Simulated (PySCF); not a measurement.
A mixed set of molecules. Method: TDDFT B3LYP/def2-SVPD, vertical, gas phase, core orbitals frozen in the response (PySCF 2.14.0, density-fitted response routines). Geometries: PBE0-D3(BJ)/def2-SVP; one conformer of each isolated species. Triplets are in the Tamm–Dancoff approximation. Atoms past krypton carry core potentials; spin–orbit coupling is left out. Ions are computed without counter-ions or solvent.

Task: Rank by computed HOMO–LUMO gap, lowest first.
A. `C=NB1NBNBN1`
B. `[F][In-]([F])([F])[F]`
C. `Br[C@@H]1C[C@H]2C[C@@H]1C2`
D. `C=C(Br)C(=C)CC`
E. `ClC(Cl)C1=CC=CC1`
F. `CCC[C@](C)(OC)C(N)=O`

Result: E (4.97 eV), D (5.26 eV), A (5.76 eV), F (6.98 eV), C (7.17 eV), B (7.72 eV).

```csv
SMILES,gap (eV),S1 (eV),α (au),LUMO (eV),T1 (eV),first f ≥ 0.01 (nm),S1 mainly
ClC(Cl)C1=CC=CC1,4.97,4.62,99.7,-1.61,2.89,269,H→L (98%)
C=C(Br)C(=C)CC,5.26,5.11,97.9,-1.50,–,243,H→L (67%)
C=NB1NBNBN1,5.76,4.20,83.0,-1.01,3.57,209,H→L (96%)
CCC[C@](C)(OC)C(N)=O,6.98,5.41,102.0,0.19,4.97,198,H→L (72%)
Br[C@@H]1C[C@H]2C[C@@H]1C2,7.17,6.00,87.7,-0.25,–,176,H→L (97%)
[F][In-]([F])([F])[F],7.72,6.54,38.6,2.28,6.17,185,H-3→L (95%) in one of a degenerate set
```

H and L stand for HOMO and LUMO; a dash means that no computed state gives the value.

- `ClC(Cl)C1=CC=CC1`: Löwdin shares by element: HOMO carbon 80% or more (atoms not listed hold the other 20%); LUMO carbon 64% or more (atoms not listed hold the other 36%).
- `C=C(Br)C(=C)CC`: Löwdin shares by element: HOMO carbon 62% or more, bromine 14% (atoms not listed hold the other 25%); LUMO carbon 78% or more (atoms not listed hold the other 22%).
- `C=NB1NBNBN1`: Löwdin shares by element: HOMO nitrogen 61% or more, carbon 12% (atoms not listed hold the other 27%); LUMO carbon 41%, nitrogen 36% or more, hydrogen 14% or more.
- `CCC[C@](C)(OC)C(N)=O`: Löwdin shares by element: HOMO oxygen 65%, carbon 18% or more (atoms not listed hold the other 17%); LUMO carbon 26% or more, oxygen 18% or more, nitrogen 13%, hydrogen 6% or more (atoms not listed hold the other 37%).
- `Br[C@@H]1C[C@H]2C[C@@H]1C2`: Löwdin shares by element: HOMO bromine 77%, carbon 14% or more; LUMO bromine 54%, carbon 24% or more (atoms not listed hold the other 21%).
- `[F][In-]([F])([F])[F]`: Löwdin shares by element: HOMO (one of a set within 0.03 eV) fluorine 94%; LUMO indium 60%, fluorine 31% or more.

Timing: 6 timed runs behind this (TDDFT B3LYP/def2-SVPD; inputs of 5 to 25 atoms) took 11 s to 5.3 min of wall time each (median 2.6 min), on one thread of Arm Neoverse N1 or Intel Xeon Platinum 8259CL (where recorded). Some hosts were shared with other jobs, which can slow a run.
